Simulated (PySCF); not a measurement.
B(H)(Me)2(SH2) (C2H9BS), SMILES CBC.S (of its parts, which are bonded in the computed structure), neutral, multiplicity 1.

Geometry optimised at PBE-D3(BJ)/def2-SVP. The structure was generated by enumeration; whether it is a known compound was not checked.

Two levels are set side by side: TDDFT-PBE/def2-SVPD (PySCF) and TDDFT-ωB97X/def2-SVPD (PySCF). Vertical, same geometry. The lowest singlet is HOMO→LUMO 76 %, HOMO→LUMO+1 24 % with PBE and HOMO−2→LUMO+1 66 %, HOMO−1→LUMO+1 21 % with the other functional; states are paired by order. Differences are taken from unrounded values.

```
quantity                              TDDFT-PBE
------------------------------------  ---------
lowest singlet excitation (eV)             5.36
lowest triplet excitation (TDA) (eV)       5.23
```

Task: These are the TDDFT-PBE values. What does TDDFT-ωB97X give? (The exact figures need the calculation; the answer reports its results.)

Result: 
| quantity | TDDFT-ωB97X | TDDFT-PBE minus TDDFT-ωB97X |
|---|---|---|
| lowest singlet excitation (eV) | 6.74 | -1.38 |
| lowest triplet excitation (TDA) (eV) | 6.32 | -1.09 |

Functionals without exact exchange tend to place singlet excitations lower, as here. Differences between two approximate levels are no errors against the true value.

Rough cost on one machine, each run with all the roots and properties that it gave: TDDFT-ωB97X against TDDFT-PBE about 8 times.
